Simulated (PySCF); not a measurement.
CH$_{2}$Cl, charge +1, singlet, geometry from GFN2-xTB (a state made from the parent by changing its charge), atoms displaced at random by about 0.03 Å a coordinate; TPSS/6-31G, gradient in PySCF.

PySCF was given this input:
```python
from pyscf import gto, scf, dft

mol = gto.Mole()
mol.atom = '''
    C    -1.01493143    0.03750384   -0.04105142
    Cl    0.50891634   -0.01393976    0.04430192
    H    -1.58241402    0.94302245   -0.08245302
    H    -1.62443315   -0.88038198   -0.08284492
'''
mol.basis = '6-31g'
mol.charge = 1
mol.verbose = 4
mol.build()

mf = dft.RKS(mol)
mf.xc = 'tpss'
mf.conv_tol = 1e-4
mf.kernel()
g = mf.nuc_grad_method()
grad = g.kernel()
```

What the program printed (banner, timings and long lists left out):

```
PySCF version 2.14.0

[INPUT] verbose = 4
[INPUT] num. atoms = 4
[INPUT] num. electrons = 24
[INPUT] charge = 1
[INPUT] spin (= nelec alpha-beta = 2S) = 0
[INPUT] symmetry False subgroup None
[INPUT] Mole.unit = angstrom
[INPUT] Symbol           X                Y                Z      unit          X                Y                Z       unit  Magmom
[INPUT]  1 C     -1.014931430000   0.037503840000  -0.041051420000 AA   -1.917942437913   0.070871986220  -0.077575940824 Bohr   0.0
[INPUT]  2 Cl     0.508916340000  -0.013939760000   0.044301920000 AA    0.961712502916  -0.026342328642   0.083718495592 Bohr   0.0
[INPUT]  3 H     -1.582414020000   0.943022450000  -0.082453020000 AA   -2.990329113472   1.782054159816  -0.155813625943 Bohr   0.0
[INPUT]  4 H     -1.624433150000  -0.880381980000  -0.082844920000 AA   -3.069733761165  -1.663680827202  -0.156554209612 Bohr   0.0

nuclear repulsion = 49.2905758611601
number of shells = 16
number of NR pGTOs = 76
number of NR cGTOs = 26
basis = 6-31g
ecp = {}

******** <class 'pyscf.dft.rks.RKS'> ********
method = RKS
initial guess = minao
damping factor = 0
level_shift factor = 0
DIIS = <class 'pyscf.scf.diis.CDIIS'>
diis_start_cycle = 1
diis_space = 8
diis_damp = 0
SCF conv_tol = 0.0001
SCF conv_tol_grad = None
SCF max_cycles = 50
direct_scf = True
direct_scf_tol = 1e-13
XC library pyscf.dft.libxc version 7.1.2
    S. Lehtola, C. Steigemann, M. J. T. Oliveira, and M. A. L. Marques,  SoftwareX 7, 1–5 (2018)
XC functionals = tpss
    J. Tao, J. P. Perdew, V. N. Staroverov, and G. E. Scuseria,  Phys. Rev. Lett. 91, 146401 (2003)
    J. P. Perdew, J. Tao, V. N. Staroverov, and G. E. Scuseria,  J. Chem. Phys. 120, 6898 (2004)
    J. Tao, J. P. Perdew, V. N. Staroverov, and G. E. Scuseria,  Phys. Rev. Lett. 91, 146401 (2003)
    J. P. Perdew, J. Tao, V. N. Staroverov, and G. E. Scuseria,  J. Chem. Phys. 120, 6898 (2004)
radial grids:
    Treutler-Ahlrichs [JCP 102, 346 (1995); DOI:10.1063/1.469408] (M4) radial grids

becke partition: Becke, JCP 88, 2547 (1988); DOI:10.1063/1.454033
pruning grids: <function nwchem_prune>
grids dens level: 3
symmetrized grids: False
atomic radii adjust function: <function treutler_atomic_radii_adjust>
small_rho_cutoff = 0
Set gradient conv threshold to 0.01
Initial guess from minao.
tot grids = 52616
init E= -499.68928444953
  HOMO = -0.317976797521512  LUMO = -0.171194835997356  gap/eV = 3.99414
cycle= 1 E= -499.058794888763  delta_E= 0.63  |g|= 0.23  |ddm|= 2.06
  HOMO = -0.596881891954019  LUMO = -0.50021632407896  gap/eV = 2.63040
cycle= 2 E= -499.026224732263  delta_E= 0.0326  |g|= 0.428  |ddm|= 0.749
  HOMO = -0.592316850156846  LUMO = -0.458585989943827  gap/eV = 3.63900
cycle= 3 E= -499.07361077767  delta_E= -0.0474  |g|= 0.108  |ddm|= 0.482
  HOMO = -0.572634050268464  LUMO = -0.448657757409116  gap/eV = 3.37357
cycle= 4 E= -499.077296423914  delta_E= -0.00369  |g|= 0.0182  |ddm|= 0.165
  HOMO = -0.573061246168987  LUMO = -0.447932150252016  gap/eV = 3.40494
cycle= 5 E= -499.077409837145  delta_E= -0.000113  |g|= 0.00086  |ddm|= 0.0304
  HOMO = -0.572922015184992  LUMO = -0.447804866232082  gap/eV = 3.40461
cycle= 6 E= -499.077410147115  delta_E= -3.1e-07  |g|= 8.17e-05  |ddm|= 0.00232
  HOMO = -0.572932104161225  LUMO = -0.44778979368439  gap/eV = 3.40530
Extra cycle  E= -499.07741013586  delta_E= 1.13e-08  |g|= 0.000208  |ddm|= 0.000322
converged SCF energy = -499.07741013586

******** <class 'pyscf.grad.rks.Gradients'> for <class 'pyscf.dft.rks.RKS'> ********
unit = Eh/Bohr
grid_response = False
--------------- RKS gradients ---------------
         x                y                z
0 C     0.1327019546     0.0186331798     0.0092330632
1 Cl    -0.1273343564     0.0020782912    -0.0076206560
2 H     0.0019280570    -0.0186549518    -0.0004618641
3 H    -0.0072916089    -0.0020482818    -0.0011566499
----------------------------------------------
```
